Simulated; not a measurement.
Results of a calculation; reference values are marked as such.
Effect of the nuclear size on neutral bohrium, [Rn] 5f14 6d5 7s2. Level of theory: Dirac Kohn-Sham, relativistic LDA (MacDonald-Vosko exchange, VWN5 correlation), spin-unpolarised, spherical densities, finite nucleus; open shells are shared between the two j in proportion to 2j + 1; Fermi nuclear charge, rms radius 5.97 fm (a radial shooting solver on a logarithmic mesh with Libxc functionals). The rms radius is varied about that value; shifts are against it.

rms radius (fm)	total energy shift (eV)	density at nucleus (e/bohr^3)	1s1/2 shift (meV)	2s1/2 shift (meV)	6s1/2 shift (meV)	6p1/2 shift (meV)	7s1/2 shift (meV)	6d5/2 shift (meV)	7p1/2 (empty) shift (meV)
5.0355	-465	2.526e+07	-169000	-33700	-143	-10.8	-12.6	5.96	1.32
5.5552	-209	2.331e+07	-75900	-15200	-64.4	-4.86	-5.68	2.68	0.594
5.9733	0	2.196e+07	0.000	0.000	0.000	0.000	0.000	0.000	0.000
6.2361	133	2.12e+07	48200	9630	40.9	3.10	3.60	-1.70	-0.376
7.2098	634	1.881e+07	230000	45900	195	14.9	17.2	-8.12	-1.79

Slopes of the eigenvalues against <r^2> in GHz/fm^2, as finite differences over the two radii next to the reference (eigenvalue slopes, not the field-shift constants of lines): 1s1/2 3740000, 2s1/2 747000, 6s1/2 3170, 6p1/2 240, 7s1/2 280, 6d5/2 -132, 7p1/2 (empty) -29.2.

Time and hardware: 5 timed runs behind this needed 0.31 s of wall time each, on one thread (processor not recorded).
